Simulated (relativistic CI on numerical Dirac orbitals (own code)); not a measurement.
Level scheme of Cn CVIII

These numbers are calculated, not measured: Dirac-Coulomb-Breit CI, orbitals from a KLI potential per configuration, model QED, unscaled Slater integrals (own radial code, finite nucleus).

Configurations in the expansion (outside the closed core 1s2): 2s²2p, 2s2p², 2p³, 2s²3s, 2s²3p, 2s²3d, 2p²3s, 2s2p3s, 2p²3p, 2p²3d, 2s²4s, 2s2p3p, 2s²4p, 2s²4d, 2s2p3d, 2s²4f. Levels of other configurations are missing.

The lowest level is 2s²2p ²P°1/2, with 100 % of that term; Hund's rules for 2s²2p give ²P° with J = 1/2, in agreement.

```tsv
No.	Configuration	Term	J	E (eV)	%	Next component (%)	Landé g	jj configuration (%)
1	2s²2p	²P°	1/2	0.0	100		0.523	2p1/2 (100)
2	2s2p²	⁴P	1/2	519.1	46	33 ²S	1.877	2s 2p1/2^2 (100)
3	2s²2p	²P°	3/2	11454.7	99	1 2p³ ²P°	1.245	2p3/2 (99)
4	2s2p²	⁴P	3/2	11780.6	89	7 ²D	1.558	2s 2p1/2 2p3/2 (100)
5	2s2p²	²D	5/2	11814.3	66	34 ⁴P	1.227	2s 2p1/2 2p3/2 (100)
6	2s2p²	²D	3/2	11969.0	60	39 ²P	0.919	2s 2p1/2 2p3/2 (100)
7	2s2p²	²P	1/2	11975.4	67	33 ⁴P	1.274	2s 2p1/2 2p3/2 (100)
8	2p³	²P°	3/2	12488.3	49	27 ²D°	1.248	2p3/2 (99)
9	2s2p²	⁴P	5/2	23272.7	66	34 ²D	1.366	2s 2p3/2^2 (100)
10	2s2p²	²S	1/2	23480.3	67	22 ⁴P	1.853	2s 2p3/2^2 (100)
11	2s2p²	²P	3/2	23483.4	56	33 ²D	1.122	2s 2p3/2^2 (100)
12	2p³	⁴S°	3/2	23837.4	56	44 ²D°	1.390	2p1/2 2p3/2^2 (100)
13	2p³	²D°	5/2	23847.9	100		1.101	2p1/2 2p3/2^2 (100)
14	2p³	²P°	1/2	23967.8	100		0.523	2p1/2 2p3/2^2 (100)
15	2s²3s	²S	1/2	31017.9	98	1 2p²3s ⁴P	1.943	3s (98)
16	2s²3p	²P°	1/2	31168.3	95	3 2s2p3s ²P°	0.618	3p1/2 (95)
17	2s2p3s	⁴P°	1/2	31325.4	87	12 ²P°	2.337	2s 2p1/2 3s (99)
18	2s2p3s	⁴P°	3/2	31354.0	56	44 ²P°	1.445	2s 2p1/2 3s (100)
19	2s2p3s	²P°	1/2	31441.0	96	2 2s²3p ²P°	0.541	2s 2p1/2 3s (97)
20	2s2p3p	⁴D	1/2	31442.7	73	22 ²P	0.181	2s 2p1/2 3p1/2 (100)
21	2s2p3p	⁴D	3/2	31468.0	38	36 ²D	0.999	2s 2p1/2 3p1/2 (100)
22	2s2p3p	⁴P	1/2	31601.0	43	32 ²S	1.819	2s 2p1/2 3p1/2 (99)
23	2p²3s	⁴P	1/2	31931.4	44	32 ²S	1.944	2p1/2^2 3s (97)
24	2p²3p	²P°	1/2	32029.7	47	37 ⁴D°	0.608	2p1/2^2 3p1/2 (98)
25	2s²3p	²P°	3/2	34556.7	98	1 2p²3p ²P°	1.295	3p3/2 (98)
26	2s²3d	²D	3/2	34638.9	98	1 2p²3d ²D	0.762	3d3/2 (98)
27	2s2p3p	⁴P	3/2	34862.0	33	25 ⁴D	1.391	2s 2p1/2 3p3/2 (100)
28	2s2p3p	²D	5/2	34893.0	43	40 ⁴D	1.255	2s 2p1/2 3p3/2 (100)
29	2s2p3p	²D	3/2	34907.3	43	26 ²P	1.170	2s 2p1/2 3p3/2 (100)
30	2s2p3p	²P	1/2	34913.1	45	29 ²S	1.360	2s 2p1/2 3p3/2 (100)
31	2s2p3d	⁴F°	3/2	34931.2	64	17 ²D°	0.589	2s 2p1/2 3d3/2 (100)
32	2s2p3d	²F°	5/2	34962.7	40	35 ⁴F°	0.936	2s 2p1/2 3d3/2 (100)
33	2s2p3d	²P°	3/2	34982.6	29	28 ²D°	1.052	2s 2p1/2 3d3/2 (100)
34	2s2p3d	⁴D°	1/2	34990.2	51	44 ²P°	0.470	2s 2p1/2 3d3/2 (100)
35	2s²3d	²D	5/2	35334.8	98	1 2p²3d ²D	1.164	3d5/2 (98)
36	2p³	²P°	3/2	35421.2	50	28 ²D°	1.243	2p3/2^3 (100)
37	2p²3p	²P°	3/2	35439.9	36	18 ⁴D°	1.292	2p1/2^2 3p3/2 (97)
38	2p²3d	²D	3/2	35502.3	43	31 ⁴F	0.760	2p1/2^2 3d3/2 (98)
39	2s2p3d	⁴P°	5/2	35628.8	33	31 ⁴D°	1.282	2s 2p1/2 3d5/2 (100)
40	2s2p3d	²F°	7/2	35660.3	44	34 ⁴F°	1.173	2s 2p1/2 3d5/2 (100)
41	2s2p3d	²F°	5/2	35677.8	44	29 ²D°	1.047	2s 2p1/2 3d5/2 (100)
42	2s2p3d	²P°	3/2	35685.9	40	32 ²D°	1.150	2s 2p1/2 3d5/2 (99)
43	2p²3d	²D	5/2	36202.2	37	17 ⁴D	1.164	2p1/2^2 3d5/2 (98)
44	2s²4s	²S	1/2	41386.6	100		1.971	4s (100)
45	2s²4p	²P°	1/2	41445.7	100		0.634	4p1/2 (100)
46	2s²4p	²P°	3/2	42826.8	87	9 2s2p3s ²P°	1.315	4p3/2 (87)
47	2s2p3s	⁴P°	5/2	42829.3	100		1.507	2s 2p3/2 3s (100)
48	2s²4d	²D	3/2	42868.0	100		0.778	4d3/2 (100)
49	2s2p3s	²P°	3/2	42899.4	63	24 ⁴P°	1.329	2s 2p3/2 3s (87)
50	2s2p3p	²D	5/2	42992.3	44	38 ⁴D	1.241	2s 2p3/2 3p1/2 (99)
51	2s2p3p	⁴P	3/2	43002.0	45	28 ⁴S	1.559	2s 2p3/2 3p1/2 (100)
52	2s2p3s	²P°	1/2	43017.2	89	11 ⁴P°	0.802	2s 2p3/2 3s (100)
53	2s2p3s	²P°	3/2	43040.9	83	16 ⁴P°	1.330	2s 2p3/2 3s (99)
54	2s2p3p	²P	1/2	43163.3	44	29 ²S	1.246	2s 2p3/2 3p1/2 (97)
55	2s2p3p	²D	3/2	43165.4	60	19 ²P	0.927	2s 2p3/2 3p1/2 (98)
56	2s²4d	²D	5/2	43165.8	100		1.180	4d5/2 (100)
57	2s²4f	²F°	5/2	43179.5	100		0.836	4f5/2 (100)
58	2s²4f	²F°	7/2	43315.1	100		1.123	4f7/2 (100)
59	2p²3s	⁴P	3/2	43333.2	88	7 ²P	1.600	2p1/2 2p3/2 3s (99)
60	2p²3s	²D	5/2	43341.7	66	33 ⁴P	1.241	2p1/2 2p3/2 3s (99)
61	2p²3s	²P	1/2	43354.4	65	32 ⁴P	1.252	2p1/2 2p3/2 3s (97)
62	2p²3s	²D	3/2	43360.4	62	36 ²P	0.886	2p1/2 2p3/2 3s (99)
63	2p²3p	⁴P°	1/2	43417.4	50	28 ⁴D°	1.695	2p1/2 2p3/2 3p1/2 (100)
64	2p²3p	⁴D°	3/2	43419.0	52	24 ²D°	1.065	2p1/2 2p3/2 3p1/2 (100)
65	2p²3p	²F°	5/2	43422.3	51	30 ²D°	0.975	2p1/2 2p3/2 3p1/2 (100)
66	2p²3p	²P°	3/2	43561.9	43	24 ²D°	1.245	2p1/2 2p3/2 3p1/2 (99)
```

Energies count from the lowest computed level; ° marks odd parity. Filled j subshells are mostly left out of the jj labels.

The mean weight of the leading LS term, summed over parents, in these 66 levels is 66 %, and that of the leading jj configuration (from the same eigenvectors) 99 %, so jj coupling describes them better and the LS labels are nominal.

At this charge energies of transitions that change n are usually good to better than 1 %, and those within a shell (Δn = 0) to a few per cent.

LS names give the leading component of a level, which can be under half, so a name can repeat, a term be missing and a line seem to break the LS rules.

The calculation behind this took 0.75 s of wall time on one thread (processor not recorded).
